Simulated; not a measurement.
Ionisation ladder of bismuth, from Bi I to Bi IV. Each ion is in the ground configuration listed by NIST, and IE = E(next ion) - E(this ion). All-electron calculation, scalar-relativistic Kohn-Sham, SCAN, spin-polarised, spherical densities, finite nucleus; open shells are filled with parallel spins first (spin-orbit coupling, left out, can overturn this in heavy ions); meta-GGA in the generalised Kohn-Sham scheme; Fermi nuclear charge, rms radius 5.5211 fm. Program: a radial shooting solver on a logarithmic mesh with Libxc functionals.

species  configuration  E (hartree)  IE, Delta-SCF (eV)  -e(HOMO) (eV)   HOMO  <r> HOMO (bohr)  IE, NIST (eV)  kind  error (eV)
Bi I          [Hg] 6p3  -21527.6335               8.912          5.562  6p up             2.98          7.286  exp.      +1.626
Bi II         [Hg] 6p2  -21527.3060              15.981         12.395  6p up             2.75         16.703  exp.      -0.722
Bi III        [Hg] 6p1  -21526.7186              23.698         19.759  6p up             2.60         25.571  exp.      -1.873
Bi IV             [Hg]  -21525.8478              44.990         40.393     6s             2.01           45.4  exp.      -0.380

Reference values: NIST Atomic Spectra Database (measured). Errors are taken from the NIST values before rounding. The ionisation energy per charge of the ion left behind rises most, in proportion, at Bi IV ([Hg]), from 7.899 to 11.248 eV. Against the entries that are not theoretical the mean signed error is +2.5 % and the largest +22.3 %. Open shells are spherical and high-spin; term and fine-structure splittings are not resolved. Spin-orbit splitting is averaged out at the scalar-relativistic level.

Timing: 5 timed runs behind this needed 0.33 to 5.4 s of wall time each (median 0.37 s), on one thread (processor not recorded).
